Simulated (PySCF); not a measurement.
Isomers of C5H9F3P2, from PBE0-D3(BJ)/def2-SVP geometry optimisation, gas phase in PySCF. One conformer each, no zero-point energy, no frequencies.

Problem. Which isomer lies lower at this level?
A. `[CH3:1][P:2]([CH2:3][CH2:4][PH2:5])[C:6]([F:7])=[C:8]([F:9])[F:10]` with C1–P2–C3–C4 66°, P2–C3–C4–P5 58°, C3–C4–P5–H 43° and -51°, C1–P2–C6–F7 50°: A = 1822, B = 432.5, C = 403.0 MHz, dipole 1.02 D
B. `[F:1][C:2]([F:3])([F:4])[P:5]([CH2:6][PH2:7])[CH:8]1[CH2:9][CH2:10]1` with C2–P5–C6–P7 170°, P5–C6–P7–H -53° and 41°, C2–P5–C8–C9 154°: A = 1172, B = 754.1, C = 522.0 MHz, dipole 2.00 D

Solution. B. That is `FC(F)(F)P(CP)C1CC1`, 16.2 kcal/mol below the other.

```tsv
SMILES	mapped SMILES	E (Eh)	relative (kcal/mol)	relative (kJ/mol)	dipole (D)
FC(F)(F)P(CP)C1CC1	[F:1][C:2]([F:3])([F:4])[P:5]([CH2:6][PH2:7])[CH:8]1[CH2:9][CH2:10]1	-1176.81622	0.0	0.0	2.00
CP(CCP)C(F)=C(F)F	[CH3:1][P:2]([CH2:3][CH2:4][PH2:5])[C:6]([F:7])=[C:8]([F:9])[F:10]	-1176.79047	16.2	67.6	1.02
```

As drawn, the lower has a three-membered ring, which the higher lacks; the higher has a C=C bond outside aromatic rings, which the lower lacks.

Run times: of two timed runs behind this (PBE0-D3(BJ)/def2-SVP geometry optimisation; inputs of 19 atoms), the shorter took 2.2 min of wall time and the longer 7.9 min, on one thread of Arm Neoverse V1 or Intel Xeon 6975P-C. The hosts were shared with other jobs.
